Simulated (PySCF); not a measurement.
## How methods differ on the ionisation energy of Rn⁸³⁺

Rn⁸³⁺ [He] 2s1 [2s1/2^1, M_J = 1/2] → Rn⁸⁴⁺ 1s2, as a difference of total energies. All numbers are calculated (PySCF 2.14, the two-component X2C-1e Hamiltonian, in an uncontracted even-tempered set (16 s from 80 bohr⁻², ratio 2.4; 13 p from 100 bohr⁻², ratio 2.4; 5 d from 320 bohr⁻², ratio 2.6; 4 f from 480 bohr⁻², ratio 2.6)). Correlated levels: nothing frozen; the 22 highest virtual spinors dropped. "Screened" scales the spin-orbit matrix elements by Boettger's factors to mimic the two-electron term; Breit and QED terms are absent.

```
                    method  ionisation energy (eV)
 GHF (screened spin-orbit)                 27948.4
GMP2 (screened spin-orbit)                 27948.7
```

For this ion Breit and QED terms and the two-electron picture change, all absent here, outweigh the correlation shift from GHF to GMP2.

For comparison: 27903.1 ± 0.5 eV (theoretical estimate listed by NIST; NIST Atomic Spectra Database, ionization energies).
